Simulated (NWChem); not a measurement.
C2H9AlO; SMILES of its parts CO.[CH3][AlH2]

```xyz
13

Al     0.6545    -0.7799    -0.1989
H      0.9925    -0.3182    -1.7056
H      1.9134    -1.0164     0.7780
C     -1.0029    -1.8069     0.0900
H     -1.2599    -1.9047     1.1581
H     -0.8912    -2.8319    -0.3055
H     -1.8769    -1.3728    -0.4259
C     -0.4939     2.0333    -0.1221
O      0.2315     1.0314     0.5824
H     -0.8042     2.8310     0.5681
H     -1.3880     1.5484    -0.5327
H      0.1008     2.4480    -0.9501
H      1.0039     1.3990     1.0306
```
Atoms are numbered in this order, from 1.

Results from NWChem. Pople sets run with spherical d functions. Structure relaxed at the PBE0/def2-SVP level. Vzz is the largest principal value of the second derivative of the potential at the nucleus (NWChem prints the opposite sign); η is the asymmetry. Non-relativistic.

| level | Vzz Al1 (a.u.) | η Al1 | Vzz O9 (a.u.) | η O9 |
|---|---|---|---|---|
| PBE/6-31G* | 0.815 | 0.11 | -1.735 | 0.71 |
| PBE/def2-SVP | … | … | … | 0.72 |
| B3LYP/cc-pVTZ | 0.997 | 0.20 | -1.814 | 0.74 |
| B3LYP/def2-TZVP | 1.016 | 0.17 | -1.816 | 0.73 |

**Question.** Fill in the missing entries.

**Answer.** 
- PBE/def2-SVP, Vzz Al1 (a.u.): 0.870
- PBE/def2-SVP, η Al1: 0.06
- PBE/def2-SVP, Vzz O9 (a.u.): -1.772
